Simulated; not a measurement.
`CBCCCl`. The species carries charge 0 and has multiplicity 1.

| atom | x (Å) | y (Å) | z (Å) |
| --- | --- | --- | --- |
| C1 | -0.348 | 1.584 | 0.776 |
| B2 | 0.450 | 0.954 | -0.403 |
| C3 | 0.496 | -0.568 | -0.765 |
| C4 | -0.266 | -1.510 | 0.130 |
| Cl5 | -0.135 | -3.215 | -0.406 |
| H6 | 0.206 | 2.391 | 1.265 |
| H7 | -0.727 | 0.894 | 1.532 |
| H8 | -1.219 | 2.083 | 0.322 |
| H9 | 1.058 | 1.690 | -1.133 |
| H10 | 1.554 | -0.861 | -0.815 |
| H11 | 0.156 | -0.670 | -1.805 |
| H12 | 0.106 | -1.489 | 1.154 |
| H13 | -1.332 | -1.283 | 0.148 |

**Question.** List the harmonic frequencies (cm⁻¹, unscaled) at PBE0-D4/def2-TZVP. (Best estimate.)

**Answer.** The calculation gave: 59, 74, 144, 157, 281, 470, 544, 609, 748, 771, 835, 871, 998, 1047, 1092, 1136, 1217, 1253, 1294, 1318, 1325, 1418, 1436, 1464, 1483, 2575, 3012, 3022, 3049, 3087, 3094, 3134, 3150.

**Question.** Is this a minimum?

**Answer.** Yes, all 33 modes are real.

**Question.** Give the ideal-gas thermochemistry at 298.15 K and 1 bar (rigid rotor, harmonic oscillator; point group C1, symmetry number 1).

**Answer.** Zero-point energy 276.1 kJ/mol; H(298) − E = 297.7 kJ/mol; entropy 354.8 J/(mol·K), of which translation 165.0, rotation 112.6, vibration 77.2; G(298) − E = 191.9 kJ/mol. Modes under 100 cm⁻¹ are hindered rotations or soft bends, so the harmonic entropy is rough.

**Question.** And at 400, 500, 600, 800 and 1000 K?

**Answer.** 
| T (K) | H − E (kJ/mol) | S (J/mol/K) | G − E (kJ/mol) |
| --- | --- | --- | --- |
| 400 | 310.1 | 390.3 | 153.9 |
| 500 | 324.7 | 422.8 | 113.3 |
| 600 | 341.4 | 453.2 | 69.4 |
| 800 | 379.7 | 508.2 | -26.8 |
| 1000 | 423.2 | 556.6 | -133.4 |

Wall times of runs on this molecule (13 atoms): PBE0-D4/def2-TZVP relaxation, 40 s; PBE0-D4/def2-TZVP vibrational analysis, 2.8 min. They ran on 4 threads of Arm Neoverse V2. The hosts were shared, and the program was a development build.
